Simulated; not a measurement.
The ytterbium ion Yb2+, configuration [Xe] 4f14 (the NIST ground configuration). Calculated with a radial shooting solver on a logarithmic mesh with Libxc functionals: scalar-relativistic Kohn-Sham, r2SCAN, spin-polarised, spherical densities, finite nucleus; meta-GGA in the generalised Kohn-Sham scheme; Fermi nuclear charge, rms radius 5.3108 fm.

X-ray form factor f0, the Fourier transform of the density (f0(0) = 68):

sin(theta)/lambda (1/angstrom)  f0 (electrons)
0.05                                    67.349
0.1                                     65.503
0.15                                    62.744
0.2                                     59.427
0.25                                    55.881
0.3                                     52.357
0.4                                     45.904
0.5                                     40.469
0.6                                     35.913
0.8                                     28.696
1                                       23.458
1.25                                    19.152
1.5                                     16.497
2                                       13.014

The run behind this needed 0.21 s on one thread (processor not recorded).
